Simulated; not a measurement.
Coupled-cluster diagnostics for Si₆C⁻.

Geometry of the doublet (PBE-D4/def2-SVPD):

Cartesian coordinates in Å:
```
C -0.6319 0.6139 -0.9054
Si 0.8758 1.3661 -1.6072
Si -2.2418 0.4340 -0.0633
Si 0.0191 1.4464 0.9144
Si 1.1755 -2.4558 0.8907
Si 1.4692 -0.3827 -0.1421
Si -0.6660 -1.0220 0.9129
```

Correlated methods freeze 31 core orbitals. Another isomer (doublet) lies 0.03 eV lower at PBE0-D4/def2-TZVPD; other spin states weren't run for this one.

(1) Estimate the CCSD(T) correlation energy, the shares of MP2 and (T), T1 and the reference's ⟨S²⟩ for: charge -1, doublet, own geometry in def2-SVPD; and the rough time on 4 threads of Arm Neoverse V1 on a shared host.

Answers

(1) 
```tsv
state	basis	correlation (eV)	MP2 share (%)	(T) share (%)	T1	⟨S²⟩ (pure)	wall time	remarks
charge -1, doublet, own geometry	def2-SVPD	-22.093	90.7	8.1	0.034	0.90 (0.75)	80 s	spin-contaminated
```
Customary marks for T1 are 0.02 (closed shells), 0.045 (open shells) and about 0.05 (3d metals). T1 exceeds 0.02 in 1 of 1 rows and 0.045 in 0; the higher it lies, the less the single-reference result can be trusted.
